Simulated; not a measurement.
C2H7NOSi can be A, `N/C([SiH3])=C\O`, or B, `CC(=O)[SiH2]N`.

Program: an electronic-structure code. Geometries: PBE0-D4/def2-TZVP. ΔE: electronic, gas phase. CBS: MP2 limit from def2 TZ/QZ plus the TZ coupled-cluster correction, frozen cores. DFT in def2-TZVPP. B3LYP here is the variant with VWN-RPA as its local correlation; programs differ in this. Each species was taken in one conformer, which may not be the lowest.

A:

Z-matrix (Å, degrees):
```
Si
C 1 1.848
H 1 1.491 2 111.0
H 1 1.488 2 109.8 3 -120.9
H 1 1.491 2 111.0 3 118.3
C 2 1.343 1 122.7 3 120.9
N 2 1.446 1 123.1 3 -59.1
O 6 1.334 2 122.8 1 180.0
H 6 1.084 2 123.4 1 0.0
H 7 1.013 2 111.7 1 60.0
H 7 1.013 2 111.7 1 -60.0
H 8 0.979 6 103.8 2 -0.0
```

B:

```xyz
12

C    -0.8125    0.1389    1.8531
C     0.0460    0.5282    0.6807
O     0.7373    1.5235    0.7011
Si    0.0634   -0.5813   -0.9079
N     1.0507    0.0186   -2.1698
H    -0.7000    0.8546    2.6686
H    -0.5397   -0.8646    2.1959
H    -1.8611    0.0883    1.5423
H    -1.3385   -0.6857   -1.3954
H     0.5553   -1.9233   -0.4940
H     2.0477    0.0515   -2.0210
H     0.7514    0.8514   -2.6536
```

**Question.** Which is lower in electronic energy at CCSD(T)/CBS, and by how much? (Estimate.)

**Answer.** Computed: B, by 113.3 kJ/mol.

**Question.** Give E(B) − E(A) in kJ/mol with CCSD(T)/def2-TZVPP, r2SCAN-D4, B3LYP, B3LYP-D4, HF/def2-TZVPP, PBE-D4, ωB97M-V. (An estimate is asked.)

**Answer.** Computed: CCSD(T)/def2-TZVPP -112.3, r2SCAN-D4 -110.8, B3LYP -115.1, B3LYP-D4 -113.2, HF/def2-TZVPP -130.3, PBE-D4 -101.7, ωB97M-V -113.1. None reverses the order clearly.

Largest T1 diagnostic: 0.014.

In def2-TZVPP, CCSD(T) changes the Hartree–Fock value by +18.1 kJ/mol (the triples alone add +3.4 kJ/mol) and MP2 changes it by +17.0 kJ/mol.

Wall times of runs on species here (12 atoms): PBE0-D4/def2-TZVPP single point (2 runs), 2.4 to 3.1 s each; PBE-D4/def2-TZVPP single point (2 runs), 2.7 to 3.3 s each; r2SCAN-D4/def2-TZVPP single point (2 runs), 3.9 to 4.8 s each; wB97M-V/def2-TZVPP single point (2 runs), 9.5 to 12 s each; PBE0-D4/def2-TZVP relaxation (2 runs), 26 to 29 s each; CCSD(T)/def2-TZVPP single point (2 runs), 2.6 to 3.2 min each. They ran on 4 threads of Arm Neoverse V1 or Arm Neoverse V2. The hosts were shared with other jobs. The program was a development build.
